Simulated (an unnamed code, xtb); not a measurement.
# CH5GaN−: which of two structures lies lower

Structure X: a singlet given by its coordinates. Structure Y: a singlet given by its coordinates. Both are isolated ions in the gas phase, relaxed with BLYP-D3(BJ)/def2-SVPD.

X (Å):

```xyz
8

C     0.2020   -1.1796   -2.1860
Ga    0.5123   -0.2895   -0.5823
N     0.8285   -1.1876    1.1198
H     0.1244   -2.2785   -2.2677
H     0.0882   -0.6437   -3.1439
H     0.6616    1.2895   -0.2912
H     0.4743   -2.1484    1.1884
H     0.5006   -0.6814    1.9495
```

Close contacts (Å): C1–Ga2 1.86, Ga2–N3 1.95, C1–H4 1.10, C1–H5 1.10, Ga2–H6 1.61, N3–H7 1.03, N3–H8 1.03.

Y (Å):

```xyz
8

C     0.2952   -1.1945   -1.6952
Ga    0.9126   -0.5102    0.1581
N     0.1406   -0.6456    1.7931
H     0.1848   -0.3488   -2.4087
H     1.0485   -1.8884   -2.1282
H    -0.6757   -1.7299   -1.6440
H     2.3374    0.2615   -0.0013
H    -0.7563   -1.1644    1.7102
```

Close contacts (Å): C1–Ga2 2.07, Ga2–N3 1.81, C1–H4 1.11, C1–H5 1.11, C1–H6 1.11, Ga2–H7 1.63, N3–H8 1.04.

Energies in hartree; the thermal terms are from BLYP-D3(BJ)/def2-SVPD harmonic frequencies (ideal gas, rigid rotor, one conformer each, 600 K, 1 atm) and include the zero-point energy:

|  | X | Y |
| --- | --- | --- |
| E, CCSD(T)/def2-SVPD | −2018.745391 | −2018.748120 |
| E, MP2/def2-SVPD | −2018.705361 | −2018.709913 |
| E, MP2/def2-TZVPPD | −2019.134197 | −2019.139024 |
| zero-point energy | 0.051261 | 0.051478 |
| H(600 K) − E | 0.071266 | 0.070473 |
| G(600 K) − E | −0.018276 | −0.017694 |

Problem. Correct the CCSD(T) difference for the basis set by the MP2 change, then work out ΔE, ΔE₀, ΔH and ΔG for X → Y in kcal/mol (1 Eh = 627.51 kcal/mol) and the equilibrium ratio [Y]/[X].

Solution. 1. Differences Y − X: CCSD(T) −0.002729, MP2 in the small set −0.004552, MP2 in the large set −0.004827 Eh.
2. ΔE = −0.002729 + (−0.004827 − (−0.004552)) = −0.003004 Eh = −1.89 kcal/mol.
3. ΔE₀ = ΔE + ΔZPE = −0.003004 + (+0.000217) Eh = −1.75 kcal/mol.
4. ΔH = ΔE + (−0.000793) Eh = −2.38 kcal/mol.
5. ΔG = ΔE + (+0.000582) Eh = −1.52 kcal/mol, so ΔS = (ΔH − ΔG)/T = −6.0 J/(mol K).
6. kT = 1.9001 mEh, so K = [Y]/[X] = exp(−ΔG/kT) = exp(+1.27) ≈ 3.6.

Structure Y is favoured at this temperature. An error of 1 kcal/mol in ΔG would change K by a factor of 2.3. HF/def2-SVPD gave ΔE the other sign. Mirror images and further conformers aren't counted.

Other levels gave ΔE = −3.5 (BLYP-D3(BJ)/def2-SVPD); +3.1 (HF/def2-SVPD); −2.9 (MP2/def2-SVPD); −1.7 (CCSD(T)/def2-SVPD) kcal/mol. The correlated steps freeze 11 core orbitals; the filled d shell of Ga is correlated, in a basis made for valence electrons. Programs: unnamed code.

Run times: 12 timed runs behind this (inputs of 8 atoms) needed 0.13 to 55 s of wall time each (median 11 s), on 2 threads of Arm Neoverse V1. The hosts were shared, and the unnamed code was a development build.
